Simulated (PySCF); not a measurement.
Record of a relaxation.

Species: (H2Ga-mu-SeMe)2, C2H10Ga2Se2.
Bonds: Ga1–Se4, Ga1–Se9, Se4–C5, Se4–Ga6, Ga6–Se9, Se9–C10. Hydrogens: H2, H3 on Ga1; H11, H12, H13 on C5; H7, H8 on Ga6; H14, H15, H16 on C10.

Method: PBE0-D3(BJ)/def2-SVP geometry optimisation, gas phase in PySCF 2.14.0; density fitting, grid level 1; the optimiser is geomeTRIC in internal coordinates, started from a GFN2-xTB structure with every atom displaced at random (about 0.03 Å). 4 of its 11 geometries are shown. The frame can shift and turn from step to step; on so coarse a grid that alone can change the energy by a few meV, and forces under 0.02 eV/Å are noise.

Step 0: E = -237632.2242 eV, largest atomic force 2.271 eV/Å
```
atom  x, y, z in Å  |  force x, y, z in eV/Å
Ga1    -0.229   -1.111    1.101   -0.561  -0.126   0.183
H2      0.038   -0.697    2.564    0.184   0.115   0.354
H3     -0.982   -2.410    0.655    0.046  -0.018  -0.110
Se4    -1.667    0.880    0.348   -0.602  -0.886  -0.327
C5     -1.115    2.109    1.696   -0.653   0.237   2.162
Ga6     0.277    1.050   -1.098    0.505   0.457  -0.340
H7      0.949    2.399   -0.681    0.117   0.083   0.131
H8     -0.012    0.700   -2.588   -0.144  -0.196  -0.112
Se9     1.760   -0.854   -0.301   -0.263  -0.328  -0.707
C10     1.100   -2.137   -1.696    0.902   1.419  -1.178
H11    -1.975    2.729    2.080    0.435  -0.676  -0.485
H12    -0.686    1.560    2.590   -0.221   0.540  -0.952
H13    -0.414    2.792    1.258    0.831   0.518  -0.181
H14     0.604   -1.555   -2.524    0.584  -0.422   0.657
H15     1.948   -2.731   -2.091   -0.236   0.289   0.213
H16     0.371   -2.757   -1.247   -0.926  -1.004   0.690
```

Step 3: E = -237632.5103 eV, largest atomic force 0.136 eV/Å
```
atom  x, y, z in Å  |  force x, y, z in eV/Å
Ga1    -0.318   -1.125    1.163   -0.057  -0.006   0.027
H2      0.086   -0.731    2.628    0.017  -0.006  -0.020
H3     -1.015   -2.438    0.665    0.007  -0.003   0.001
Se4    -1.689    0.837    0.362    0.085   0.040   0.021
C5     -1.169    2.138    1.742    0.010  -0.082  -0.108
Ga6     0.289    1.121   -1.156    0.063  -0.037  -0.058
H7      0.990    2.442   -0.684   -0.017   0.002   0.016
H8     -0.112    0.703   -2.614   -0.028   0.015   0.017
Se9     1.666   -0.836   -0.344   -0.029   0.062   0.058
C10     1.179   -2.134   -1.726    0.015  -0.087   0.003
H11    -2.079    2.666    2.046    0.000   0.034   0.043
H12    -0.730    1.603    2.593   -0.029   0.009   0.033
H13    -0.436    2.841    1.324   -0.047   0.000   0.002
H14     0.749   -1.609   -2.588   -0.015  -0.006  -0.001
H15     2.098   -2.655   -2.024    0.000   0.003  -0.013
H16     0.458   -2.857   -1.320    0.024   0.061  -0.021
```

Step 7: E = -237632.5138 eV, largest atomic force 0.075 eV/Å
```
atom  x, y, z in Å  |  force x, y, z in eV/Å
Ga1    -0.361   -1.122    1.172    0.022   0.009  -0.012
H2      0.028   -0.717    2.636   -0.018   0.001   0.006
H3     -1.017   -2.454    0.670   -0.005   0.000  -0.002
Se4    -1.685    0.822    0.287   -0.024  -0.024  -0.030
C5     -1.264    2.133    1.679   -0.007   0.053   0.052
Ga6     0.341    1.113   -1.176   -0.028   0.024   0.039
H7      0.993    2.452   -0.687    0.011  -0.001  -0.011
H8     -0.062    0.693   -2.632    0.024  -0.007  -0.007
Se9     1.675   -0.813   -0.272    0.000  -0.031  -0.008
C10     1.276   -2.137   -1.664   -0.013   0.034   0.005
H11    -2.195    2.646    1.951   -0.007  -0.016  -0.024
H12    -0.853    1.622    2.558    0.011  -0.008  -0.019
H13    -0.539    2.860    1.292    0.008  -0.007  -0.004
H14     0.860   -1.629   -2.543    0.011  -0.001   0.002
H15     2.215   -2.638   -1.928    0.007  -0.004   0.008
H16     0.553   -2.865   -1.276    0.007  -0.022   0.006
```

Step 10: E = -237632.5149 eV, largest atomic force 0.031 eV/Å
```
atom  x, y, z in Å  |  force x, y, z in eV/Å
Ga1    -0.356   -1.121    1.170   -0.009   0.000   0.000
H2      0.019   -0.715    2.637   -0.001   0.000  -0.001
H3     -1.019   -2.450    0.666   -0.001   0.001  -0.001
Se4    -1.689    0.823    0.292   -0.002  -0.003  -0.029
C5     -1.265    2.141    1.681   -0.005  -0.004  -0.010
Ga6     0.334    1.114   -1.169    0.009   0.002  -0.001
H7      0.996    2.451   -0.684    0.001  -0.001   0.003
H8     -0.048    0.692   -2.630    0.001   0.000   0.001
Se9     1.675   -0.818   -0.276    0.002   0.004   0.030
C10     1.275   -2.142   -1.666    0.008  -0.003   0.005
H11    -2.199    2.647    1.952    0.000   0.001   0.003
H12    -0.846    1.629    2.556   -0.001   0.001   0.001
H13    -0.543    2.867    1.287   -0.002   0.001   0.000
H14     0.857   -1.636   -2.545   -0.002  -0.001   0.000
H15     2.217   -2.639   -1.930    0.000   0.001  -0.001
H16     0.559   -2.876   -1.276    0.001   0.002   0.000
```

Problem. Summarise the path.

Solution. The energy falls by 6.70 kcal/mol from step 0 to step 10; nine tenths of that is first reached at step 2. It rises by more than 0.2 meV at step 6. The largest force goes from 2.271 to 0.031 eV/Å. Among the bonds Se4–Ga6 changes most, from 2.429 to 2.512 Å; the atoms move by 0.107 Å rms after alignment.

What follows is the cost of the whole optimisation. On one thread, Intel Xeon at 2.70 GHz (x86_64), no GPU, shared host, this took 11 min wall and 1.4 GiB of memory at its peak.
